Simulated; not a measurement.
CH₇AlSiTe (`[CH3][AlH][Te][SiH3]`), relaxed with RKS PBE-D4/def2-SVP from a rough embedded geometry. The force threshold is 0.03 eV/Å; the program also tests the step.

Charge 0, multiplicity 1. Te takes the def2 core potential.

Start:

```xyz
11

C    -0.372   -2.022    0.718
Al   -0.973   -0.220    1.035
Te   -1.564    1.266   -0.984
Si    0.828    1.921   -1.311
H    -0.102   -2.554    1.702
H    -1.148   -2.672    0.201
H     0.553   -2.054    0.068
H    -1.027    0.386    2.473
H     1.566    0.637   -1.490
H     0.971    2.784   -2.397
H     1.269    2.528   -0.015
```

Q: By how much does the energy fall, and how many steps does the optimiser take? (Estimate.)

A: the program gave: 11.80 kcal/mol, in 28 steps, 3 of them rejected.

Q: Which bonds change most? (Best estimate.)

A: Computed: Si4–H10 from 1.395 to 1.503 Å; C1–H5 from 1.152 to 1.112 Å; C1–Al2 from 1.925 to 1.964 Å; Al2–H8 from 1.561 to 1.600 Å.

Q: Give the relaxed structure. (An estimate is asked.)

A: Computed: 
```xyz
11

C     0.011   -1.581    0.805
Al   -1.385   -0.226    1.073
Te   -1.353    2.033   -0.111
Si    0.799    1.523   -1.335
H     0.530   -1.788    1.766
H    -0.449   -2.539    0.480
H     0.781   -1.303    0.057
H    -2.634   -0.444    2.049
H     0.654    0.314   -2.220
H     1.111    2.722   -2.186
H     1.934    1.288   -0.377
```
